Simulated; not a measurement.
Reaction (ligand exchange at the Si–O bond): `O[Si]O` + tert-butanol → `CC(C)(C)O[Si]O` + H₂O

Calculated with an electronic-structure code (gas phase, PBE0-D4/def2-TZVP geometries, no zero-point term in ΔE). CCSD(T)/CBS adds triple-zeta CCSD(T) − MP2 to the extrapolated MP2 energy (def2 sets, frozen cores). This one scheme is used for every species. Functionals use def2-TZVPP. Each species was taken in one conformer, which may not be the lowest.

```csv
level,ΔE (kJ/mol)
BHLYP,12.3
CCSD/def2-TZVPP,5.6
```

(1) What does CCSD(T)/CBS give? (Estimate.)

Largest T1 diagnostic among the species: 0.015.

## Answers

(1) Computed: +1.3 kJ/mol. The listed levels differ from it by 11.0, 4.3 kJ/mol.

Leaving LDA and LC-ωPBE aside and taking each functional with its dispersion term where it has one, the values, not all of them listed here, spread over 8.7 kJ/mol, from BLYP-D4 to B2PLYP. LDA lies −5.5 kJ/mol from PBE without D4. In def2-TZVPP, CCSD(T) changes the Hartree–Fock value by −12.0 kJ/mol (the triples alone add −2.5 kJ/mol) and MP2 changes it by −14.2 kJ/mol.

CCSD(T)/CBS has its own doubt, a few kJ/mol and more with outer-core shells, so smaller differences from it don't rank the levels.

Wall-clock times of runs on species here: PBE0-D4/def2-TZVP relaxation (4 runs), 0.8 to 43 s each. They ran on 2 to 4 threads of AMD EPYC 7R13 or Arm Neoverse V1 (where recorded), plus one NVIDIA H100 GPU for one of the runs. Some shared hosts and GPUs; development build.
